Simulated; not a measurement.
Reactions of `CCB(O)OC`.

Isolated molecules relaxed with PBE0-D4/def2-TZVP; ΔE leaves out vibrations. CCSD(T)/CBS is the MP2 limit (def2-TZVPP, def2-QZVPP) plus CCSD(T) − MP2 in def2-TZVPP, frozen cores. This one scheme is used for every species. DFT in def2-TZVPP. B3LYP here is the variant with VWN-RPA as its local correlation; programs differ in this. For Br, Ge outer-core shells are correlated without core-valence functions, which leaves a few kJ/mol of doubt a bond. Scalar relativity is left out up to krypton. One conformer a species, not always the lowest.

| reaction | HF/CBS(def2) (kJ/mol) | B3LYP-D4 (kJ/mol) |
| --- | --- | --- |
| `CCB(O)OC` + `[CH3][GeH]([NH2])[Cl]` → `CCB(C)O` + `C[O][GeH]([NH2])[Cl]` | 94 | 93 |
| `CCB(O)OC` + H–F → `COB(O)F` + ethane | -173 | -147 |
| `CCB(O)OC` + H₂O → `COB(O)O` + ethane | -150 | -129 |
| `CCB(O)OC` + silanol → `CCB(O)O[SiH3]` + CH₃OH | -6 | -2 |
| `CCB(O)OC` + `O[SiH2]N[SiH3]` → `CN([SiH3])[SiH2]O` + `COB(C)O` | 38 | 29 |
| `CCB(O)OC` + `CC(C)CCO` → `COB(O)C(C)C` + `CCCCO` | 8 | 10 |
| `CCB(O)OC` → `COBO` + ethylene | 112 | 136 |
| `CCB(O)OC` + H₂ → `COB(C)O` + CH₄ | -96 | -81 |
| `CCB(O)OC` → `CC(C)B(O)O` | -38 | -44 |
| `CCB(O)OC` + `C[SiH](F)Br` → `COB(C)O` + `CC[SiH](F)Br` | 2 | 0 |

(1) Give the CCSD(T)/CBS values in the same order. (Estimate.)

Largest T1 diagnostic: 0.013, for `COBO`.

## Answers

(1) The program gave: 93, -136, -121, -1, 34, 11, 143, -77, -53, 1 kJ/mol.

Wall-clock times of runs on species here (2 to 18 atoms): PBE0-D4/def2-TZVPP single point (25 runs), 0.05 to 22 s each on 2 to 4 threads, plus one NVIDIA H100 GPU for 6 of the runs; PBE0-D4/def2-TZVP vibrational analysis (16 runs), 0.15 s to 3.7 min each on 2 to 4 threads. They ran on various AMD EPYC, Arm Neoverse and Intel Xeon processors (where recorded). Some hosts and some GPUs were shared, so the times are rough. The program was a development build.
